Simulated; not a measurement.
Question: Rn71+, configuration [Ne] 3s2 3p3. Calculated with a radial shooting solver on a logarithmic mesh with Libxc functionals: scalar-relativistic Kohn-Sham, PBEsol, spin-polarised, spherical densities, finite nucleus; open shells are filled with parallel spins first (spin-orbit coupling, left out, can overturn this in heavy ions); Fermi nuclear charge, rms radius 5.6915 fm. Some entries of the table are withheld. Estimate them.

orbital  occ.  eigenvalue (eV)  <r> (bohr)
1s up       1        -104841.3     0.01504
1s down     1        -104826.9     0.01504
2s up       1        -24014.58     0.06265
2s down     1        -24003.76     0.06263
2p up       3        -21329.91     0.05725
2p down     3        -21315.23     0.05724
3s up       1        -9655.013      0.1521
3s down     1        -9610.718      0.1522
3p up       3        -8875.250      0.1517
3p down     0        -8831.262      0.1519
3d up       0        -8291.898         (1)
3d down     0        -8254.791         (2)
4s up       0              (3)         (4)
4s down     0              (5)         (6)
4p up       0        -4804.994      0.2892
4p down     0        -4788.808      0.2897

Answer: 
(1) 3d up <r> (bohr): 0.1347
(2) 3d down <r> (bohr): 0.1346
(3) 4s up eigenvalue (eV): -5120.454
(4) 4s up <r> (bohr): 0.2844
(5) 4s down eigenvalue (eV): -5103.770
(6) 4s down <r> (bohr): 0.2849

Cost: the run behind this took 0.18 s (wall time) on one thread (processor not recorded).
